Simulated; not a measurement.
CH$_{6}$Cl$_{2}$Si, closed shell: a relaxation.

The input file, in.yaml:

```yaml
crystal:
  periodic: [false, false, false]
  atoms:
    - {symbol: Si, position_ang: [-0.392941, -0.643124, -0.601530]}
    - {symbol: Cl, position_ang: [0.969676, -1.573505, 1.472611]}
    - {symbol: H, position_ang: [0.699133, -1.388387, -1.287585]}
    - {symbol: H, position_ang: [-1.453250, -1.393806, 0.131563]}
    - {symbol: Cl, position_ang: [-1.420680, 0.241214, -2.155219]}
    - {symbol: H, position_ang: [0.653722, -0.314586, 1.003908]}
    - {symbol: C, position_ang: [0.190719, 0.955676, 0.289905]}
    - {symbol: H, position_ang: [0.790492, 1.206287, 1.189687]}
    - {symbol: H, position_ang: [-0.765905, 1.449807, 0.474894]}
    - {symbol: H, position_ang: [0.729034, 1.460523, -0.518233]}
basis:
  gaussian: {orbitals: def2-TZVP}
hamiltonian: {xc: pbe0, dispersion: d4}
relax: {f_tol: 0.005, max_steps: 200}
```

Command:

```bash
dft run in.yaml --threads 4 --pin off --events-out ev --progress --plain --max-ram 9574MiB
```

Output of the program:

```
Functional definition: PBE0
  name "PBE0"
  cite "Adamo & Barone, J. Chem. Phys. 110, 6158 (1999) doi:10.1063/1.478522"
  cite "Perdew, Burke & Ernzerhof, Phys. Rev. Lett. 77, 3865 (1996) doi:10.1103/PhysRevLett.77.3865"
  parent pbe
  parameter a = 0.25
  parameter kappa = 0.804
  parameter beta = 0.06672455060314922
  exchange = (1 - a)*pbe_x(kappa = kappa, mu = beta*pi^2/3) + a*exact_x
  correlation = pbe_c(beta = beta)
1248 factors; their error is unknown
mean field evaluation 1: about -34042.2842 eV, gradient 4.5e1 eV
mean field evaluation 2: about -34040.5441 eV, gradient 4.9e1 eV
mean field evaluation 4: about -34046.7828 eV, gradient 2.2e0 eV
mean field evaluation 8: about -34046.7894 eV, gradient 2.1e-2 eV
mean field evaluation 16: about -34046.8922 eV, gradient 8.0e-5 eV
mean field -34046.89215021 eV, -1251.2002087079 hartree, gradient 8.0e-5 eV, S^2 0.000000; 0 other end points of the search recorded, 0 dependent functions left out
the calculation of the forces begins
reference -34046.89218053 eV, -1251.2002098221 hartree; 30, 30 occupied and 148, 148 virtual orbitals, 1248 factors
relax step   1: F+E_penalty+E_count = -34047.09932513 eV  Δ(F+E_penalty+E_count) = +0.000e0 eV  max|allowed force component| = 1.182e0 eV/Å  Δτ_max = 0.0000 Å  (27 SCF iters, accepted)
relax step   2: F+E_penalty+E_count = -34047.44091798 eV  Δ(F+E_penalty+E_count) = -3.416e-1 eV  max|allowed force component| = 1.360e0 eV/Å  Δτ_max = 0.1843 Å  (28 SCF iters, accepted)
relax step   3: F+E_penalty+E_count = -34047.63287590 eV  Δ(F+E_penalty+E_count) = -1.920e-1 eV  max|allowed force component| = 1.447e0 eV/Å  Δτ_max = 0.2000 Å  (34 SCF iters, accepted)
relax step   4: F+E_penalty+E_count = -34047.94790739 eV  Δ(F+E_penalty+E_count) = -3.150e-1 eV  max|allowed force component| = 7.829e-1 eV/Å  Δτ_max = 0.1947 Å  (29 SCF iters, accepted)
relax step   5: F+E_penalty+E_count = -34048.05355710 eV  Δ(F+E_penalty+E_count) = -1.056e-1 eV  max|allowed force component| = 2.460e-1 eV/Å  Δτ_max = 0.1949 Å  (28 SCF iters, accepted)
relax step   6: F+E_penalty+E_count = -34048.09910153 eV  Δ(F+E_penalty+E_count) = -4.554e-2 eV  max|allowed force component| = 3.097e-1 eV/Å  Δτ_max = 0.1945 Å  (28 SCF iters, accepted)
relax step   7: F+E_penalty+E_count = -34048.12227805 eV  Δ(F+E_penalty+E_count) = -2.318e-2 eV  max|allowed force component| = 9.607e-2 eV/Å  Δτ_max = 0.1859 Å  (28 SCF iters, accepted)
relax step   8: F+E_penalty+E_count = -34048.13183347 eV  Δ(F+E_penalty+E_count) = -9.555e-3 eV  max|allowed force component| = 1.304e-1 eV/Å  Δτ_max = 0.1442 Å  (29 SCF iters, accepted)
relax step   9: F+E_penalty+E_count = -34048.12794675 eV  Δ(F+E_penalty+E_count) = +3.887e-3 eV  max|allowed force component| = 9.103e-1 eV/Å  Δτ_max = 0.1950 Å  (28 SCF iters, rejected (line search))
relax step  10: F+E_penalty+E_count = -34048.13652448 eV  Δ(F+E_penalty+E_count) = -4.691e-3 eV  max|allowed force component| = 8.139e-2 eV/Å  Δτ_max = 0.0975 Å  (28 SCF iters, accepted)
relax step  11: F+E_penalty+E_count = -34048.14101963 eV  Δ(F+E_penalty+E_count) = -4.495e-3 eV  max|allowed force component| = 1.771e-1 eV/Å  Δτ_max = 0.0976 Å  (28 SCF iters, accepted)
relax step  12: F+E_penalty+E_count = -34048.14501699 eV  Δ(F+E_penalty+E_count) = -3.997e-3 eV  max|allowed force component| = 5.492e-1 eV/Å  Δτ_max = 0.1434 Å  (28 SCF iters, accepted)
relax step  13: F+E_penalty+E_count = -34048.15902409 eV  Δ(F+E_penalty+E_count) = -1.401e-2 eV  max|allowed force component| = 1.781e-1 eV/Å  Δτ_max = 0.2000 Å  (28 SCF iters, accepted)
relax step  14: F+E_penalty+E_count = -34048.17247714 eV  Δ(F+E_penalty+E_count) = -1.345e-2 eV  max|allowed force component| = 4.122e-2 eV/Å  Δτ_max = 0.2000 Å  (28 SCF iters, accepted)
relax step  15: F+E_penalty+E_count = -34048.14326145 eV  Δ(F+E_penalty+E_count) = +2.922e-2 eV  max|allowed force component| = 1.064e0 eV/Å  Δτ_max = 0.1944 Å  (33 SCF iters, rejected (line search))
relax step  16: F+E_penalty+E_count = -34048.17719593 eV  Δ(F+E_penalty+E_count) = -4.719e-3 eV  max|allowed force component| = 7.498e-2 eV/Å  Δτ_max = 0.0972 Å  (28 SCF iters, accepted)
[...]
relax step  45: F+E_penalty+E_count = -34048.20545270 eV  Δ(F+E_penalty+E_count) = -1.029e-3 eV  max|allowed force component| = 1.185e-1 eV/Å  Δτ_max = 0.0476 Å  (28 SCF iters, accepted)
relax step  46: F+E_penalty+E_count = -34048.20648781 eV  Δ(F+E_penalty+E_count) = -1.035e-3 eV  max|allowed force component| = 1.275e-2 eV/Å  Δτ_max = 0.0640 Å  (28 SCF iters, accepted)
relax step  47: F+E_penalty+E_count = -34048.20204694 eV  Δ(F+E_penalty+E_count) = +4.441e-3 eV  max|allowed force component| = 4.098e-1 eV/Å  Δτ_max = 0.1911 Å  (28 SCF iters, rejected (line search))
relax step  48: F+E_penalty+E_count = -34048.20473798 eV  Δ(F+E_penalty+E_count) = +1.750e-3 eV  max|allowed force component| = 8.977e-2 eV/Å  Δτ_max = 0.0233 Å  (28 SCF iters, rejected (line search))
relax step  49: F+E_penalty+E_count = -34048.20664152 eV  Δ(F+E_penalty+E_count) = -1.537e-4 eV  max|allowed force component| = 6.455e-3 eV/Å  Δτ_max = 0.0114 Å  (28 SCF iters, accepted)
relax step  50: F+E_penalty+E_count = -34048.20701824 eV  Δ(F+E_penalty+E_count) = -3.767e-4 eV  max|allowed force component| = 1.382e-1 eV/Å  Δτ_max = 0.0976 Å  (28 SCF iters, accepted)
relax step  51: F+E_penalty+E_count = -34048.20771007 eV  Δ(F+E_penalty+E_count) = -6.918e-4 eV  max|allowed force component| = 8.276e-2 eV/Å  Δτ_max = 0.0399 Å  (28 SCF iters, accepted)
relax step  52: F+E_penalty+E_count = -34048.20837120 eV  Δ(F+E_penalty+E_count) = -6.611e-4 eV  max|allowed force component| = 8.347e-3 eV/Å  Δτ_max = 0.0514 Å  (28 SCF iters, accepted)
relax step  53: F+E_penalty+E_count = -34048.20120394 eV  Δ(F+E_penalty+E_count) = +7.167e-3 eV  max|allowed force component| = 5.485e-1 eV/Å  Δτ_max = 0.1962 Å  (28 SCF iters, rejected (line search))
relax step  54: F+E_penalty+E_count = -34048.20876202 eV  Δ(F+E_penalty+E_count) = -3.908e-4 eV  max|allowed force component| = 4.167e-3 eV/Å  Δτ_max = 0.0508 Å  (28 SCF iters, accepted)
relax step  55: F+E_penalty+E_count = -34048.20821015 eV  Δ(F+E_penalty+E_count) = +5.519e-4 eV  max|allowed force component| = 2.074e-1 eV/Å  Δτ_max = 0.0977 Å  (28 SCF iters, rejected (line search))
relax step  56: F+E_penalty+E_count = -34048.20902768 eV  Δ(F+E_penalty+E_count) = -2.657e-4 eV  max|allowed force component| = 4.721e-2 eV/Å  Δτ_max = 0.0477 Å  (28 SCF iters, accepted)
relax step  57: F+E_penalty+E_count = -34048.20923904 eV  Δ(F+E_penalty+E_count) = -2.114e-4 eV  max|allowed force component| = 7.135e-2 eV/Å  Δτ_max = 0.0488 Å  (28 SCF iters, accepted)
relax step  58: F+E_penalty+E_count = -34048.20944166 eV  Δ(F+E_penalty+E_count) = -2.026e-4 eV  max|allowed force component| = 8.298e-2 eV/Å  Δτ_max = 0.0426 Å  (28 SCF iters, accepted)
relax step  59: F+E_penalty+E_count = -34048.20972557 eV  Δ(F+E_penalty+E_count) = -2.839e-4 eV  max|allowed force component| = 7.807e-2 eV/Å  Δτ_max = 0.0514 Å  (28 SCF iters, accepted)
relax step  60: F+E_penalty+E_count = -34048.20991203 eV  Δ(F+E_penalty+E_count) = -1.865e-4 eV  max|allowed force component| = 9.842e-2 eV/Å  Δτ_max = 0.0545 Å  (28 SCF iters, accepted)
relax step  61: F+E_penalty+E_count = -34048.21019794 eV  Δ(F+E_penalty+E_count) = -2.859e-4 eV  max|allowed force component| = 4.014e-2 eV/Å  Δτ_max = 0.0242 Å  (29 SCF iters, accepted)
relax step  62: F+E_penalty+E_count = -34048.21036160 eV  Δ(F+E_penalty+E_count) = -1.637e-4 eV  max|allowed force component| = 6.015e-3 eV/Å  Δτ_max = 0.0383 Å  (28 SCF iters, accepted)
relax step  63: F+E_penalty+E_count = -34048.21029650 eV  Δ(F+E_penalty+E_count) = +6.509e-5 eV  max|allowed force component| = 1.204e-1 eV/Å  Δτ_max = 0.0900 Å  (28 SCF iters, rejected (line search))
relax step  64: F+E_penalty+E_count = -34048.21036539 eV  Δ(F+E_penalty+E_count) = -3.792e-6 eV  max|allowed force component| = 7.670e-3 eV/Å  Δτ_max = 0.0061 Å  (29 SCF iters, accepted)
relax step  65: F+E_penalty+E_count = -34048.21049796 eV  Δ(F+E_penalty+E_count) = -1.326e-4 eV  max|allowed force component| = 7.517e-2 eV/Å  Δτ_max = 0.0763 Å  (28 SCF iters, accepted)
relax step  66: F+E_penalty+E_count = -34048.21061678 eV  Δ(F+E_penalty+E_count) = -1.188e-4 eV  max|allowed force component| = 2.858e-2 eV/Å  Δτ_max = 0.0092 Å  (29 SCF iters, accepted)
relax step  67: F+E_penalty+E_count = -34048.21069021 eV  Δ(F+E_penalty+E_count) = -7.343e-5 eV  max|allowed force component| = 1.135e-2 eV/Å  Δτ_max = 0.0154 Å  (28 SCF iters, accepted)
relax step  68: F+E_penalty+E_count = -34048.21078912 eV  Δ(F+E_penalty+E_count) = -9.892e-5 eV  max|allowed force component| = 4.596e-2 eV/Å  Δτ_max = 0.0534 Å  (28 SCF iters, accepted)
relax step  69: F+E_penalty+E_count = -34048.21086990 eV  Δ(F+E_penalty+E_count) = -8.078e-5 eV  max|allowed force component| = 4.212e-2 eV/Å  Δτ_max = 0.0350 Å  (28 SCF iters, accepted)
relax step  70: F+E_penalty+E_count = -34048.21094179 eV  Δ(F+E_penalty+E_count) = -7.189e-5 eV  max|allowed force component| = 3.190e-2 eV/Å  Δτ_max = 0.0296 Å  (28 SCF iters, accepted)
relax step  71: F+E_penalty+E_count = -34048.21098408 eV  Δ(F+E_penalty+E_count) = -4.229e-5 eV  max|allowed force component| = 2.323e-2 eV/Å  Δτ_max = 0.0267 Å  (29 SCF iters, accepted)
relax step  72: F+E_penalty+E_count = -34048.21100759 eV  Δ(F+E_penalty+E_count) = -2.351e-5 eV  max|allowed force component| = 1.905e-2 eV/Å  Δτ_max = 0.0244 Å  (28 SCF iters, accepted)
relax step  73: F+E_penalty+E_count = -34048.21102120 eV  Δ(F+E_penalty+E_count) = -1.361e-5 eV  max|allowed force component| = 1.973e-2 eV/Å  Δτ_max = 0.0106 Å  (29 SCF iters, accepted)
relax step  74: F+E_penalty+E_count = -34048.21103353 eV  Δ(F+E_penalty+E_count) = -1.233e-5 eV  max|allowed force component| = 1.293e-2 eV/Å  Δτ_max = 0.0058 Å  (29 SCF iters, accepted)
relax step  75: F+E_penalty+E_count = -34048.21103952 eV  Δ(F+E_penalty+E_count) = -5.994e-6 eV  max|allowed force component| = 6.666e-3 eV/Å  Δτ_max = 0.0023 Å  (21 SCF iters, accepted)
relax step  76: F+E_penalty+E_count = -34048.21104224 eV  Δ(F+E_penalty+E_count) = -2.711e-6 eV  max|allowed force component| = 1.018e-3 eV/Å  Δτ_max = 0.0039 Å  (22 SCF iters, accepted)
Total energy: -34048.21107473 eV, -1251.2486782900 hartree
Atom 0 at    -0.491080    -0.377990    -0.714643 Å, force    -0.000456    -0.000287    -0.000268 eV/Å
Atom 1 at     1.355269    -1.505202     2.410023 Å, force     0.000049    -0.000016    -0.000561 eV/Å
Atom 2 at     0.755332    -1.189212    -0.789699 Å, force     0.000004     0.000011     0.000156 eV/Å
Atom 3 at    -1.510973    -1.135278     0.048044 Å, force    -0.000081     0.000085     0.000030 eV/Å
Atom 4 at    -1.176805    -0.186699    -2.647532 Å, force     0.000075     0.000243    -0.000142 eV/Å
Atom 5 at     1.514919    -1.805372     1.174139 Å, force     0.000013     0.000148     0.000493 eV/Å
Atom 6 at    -0.162330     1.294289     0.014807 Å, force     0.000386     0.000601     0.001018 eV/Å
Atom 7 at     0.212423     1.183386     1.035740 Å, force     0.000026     0.000415    -0.000696 eV/Å
Atom 8 at    -1.078546     1.887585     0.042818 Å, force     0.000086    -0.000858    -0.000193 eV/Å
Atom 9 at     0.581791     1.834594    -0.573696 Å, force    -0.000101    -0.000341     0.000163 eV/Å
Dipole moment:     0.123733     0.110222     0.103250 e Å

[the SCF lines of later steps are left out]
```

The run took about 3.5 min on 4 CPU threads of an Arm Neoverse V1 (shared host).
